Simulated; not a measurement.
Reactions of C₂H₆BNO, SMILES `BOC(=C)N`.

Computed with an electronic-structure code on PBE0-D4/def2-TZVP structures; ΔE is electronic, products minus reactants. CCSD(T)/CBS adds triple-zeta CCSD(T) − MP2 to the extrapolated MP2 energy (def2 sets, frozen cores). This one scheme is used for every species. For Ge outer-core shells are correlated without core-valence functions, which leaves a few kJ/mol of doubt a bond. Scalar relativity is left out up to krypton. One conformer a species, not always the lowest.

Question: Order these by ΔE at CCSD(T)/CBS, lowest first. (Estimate.)
A. `BOC(=C)N` + `CBF` → `BB(C)F` + `C=C(N)O`
B. `BOC(=C)N` + `C#C` → `BC#C` + `C=C(N)O`
C. `BOC(=C)N` + `[CH2]1[NH][AlH]1` → `B[N]1[CH2][AlH]1` + `C=C(N)O`
D. `BOC(=C)N` + `[AlH3]` → `C=[C](N)[AlH2]` + `BO`
E. `BOC(=C)N` + `C#N` → `C=C(N)C#N` + `BO`
F. `BOC(=C)N` + `F[SiH2]N[SiH3]` → `BN([SiH3])[SiH2]F` + `C=C(N)O`
G. `BOC(=C)N` + `FB[CH2][GeH3]` → `BCBF` + `C=C(N)[O][GeH3]`
H. `BOC(=C)N` + `BNC` → `BN(B)C` + `C=C(N)O`

Answer: D (-72.0 kJ/mol), E (-54.9 kJ/mol), C (-13.3 kJ/mol), F (+6.4 kJ/mol), H (+27.8 kJ/mol), B (+72.4 kJ/mol), G (+88.1 kJ/mol), A (+153.1 kJ/mol).

Largest T1 diagnostic: 0.015, for `[CH2]1[NH][AlH]1`.

Wall times of runs on species here: PBE0-D4/def2-TZVP vibrational analysis (16 runs), 3.6 s to 2.6 min each. They ran on 2 to 4 threads of various AMD EPYC and Arm Neoverse processors (where recorded), plus one NVIDIA H100 GPU for one of the runs. Some shared hosts and GPUs; development build.
